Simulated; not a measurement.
Db3+, 102 electrons, occupied as [Rn] 5f14 6d2.

Method: scalar-relativistic Kohn-Sham, r2SCAN, spin-unpolarised, spherical densities, finite nucleus; meta-GGA in the generalised Kohn-Sham scheme; Fermi nuclear charge, rms radius 5.96 fm (estimated from 0.836 A^(1/3) + 0.57 fm); computed with a radial shooting solver on a logarithmic mesh with Libxc functionals.

Energy parts (eV):
total: -1073526.09
kinetic: 1351309.54
electron-nucleus: -2796194.24
Hartree: 387752.94
exchange-correlation: -16394.33

Orbitals (lengths in bohr, moments of r in powers of bohr):
| orbital | occ. | eigenvalue (eV) | <r> |
|---|---|---|---|
| 1s | 2 | -161822.6 | 0.01105 |
| 2s | 2 | -32000.91 | 0.04633 |
| 2p | 6 | -25083.04 | 0.04520 |
| 3s | 2 | -8449.370 | 0.1202 |
| 3p | 6 | -6578.739 | 0.1278 |
| 3d | 10 | -5278.565 | 0.1173 |
| 4s | 2 | -2346.069 | 0.2571 |
| 4p | 6 | -1737.463 | 0.2832 |
| 4d | 10 | -1239.536 | 0.2925 |
| 4f | 14 | -753.4026 | 0.2806 |
| 5s | 2 | -583.9782 | 0.5173 |
| 5p | 6 | -387.2122 | 0.5904 |
| 5d | 10 | -211.9597 | 0.6750 |
| 5f | 14 | -51.1362 | 0.8939 |
| 6s | 2 | -112.5483 | 1.113 |
| 6p | 6 | -64.7767 | 1.395 |
| 6d | 2 | -27.0413 | 2.047 |

The highest occupied level is 6d at -27.041 eV. The electron density at the nucleus is 2.136e+07 e/bohr^3 (large components only). For comparison, the ionisation energy in NIST's Atomic Spectra Database is 33 eV (theoretical). In exact Kohn-Sham theory the highest level is minus the ionisation energy, but local and semilocal functionals leave it too shallow, through self-interaction and a potential that decays too fast; potentials with the right tail come closer.

Beside tabulated values, note that spin-unpolarised runs miss the spin-polarisation part of the exchange energy of open shells, and scalar-relativistic runs lack spin-orbit coupling.

Timing: the calculation behind this needed 0.23 s of wall time on one thread (processor not recorded).
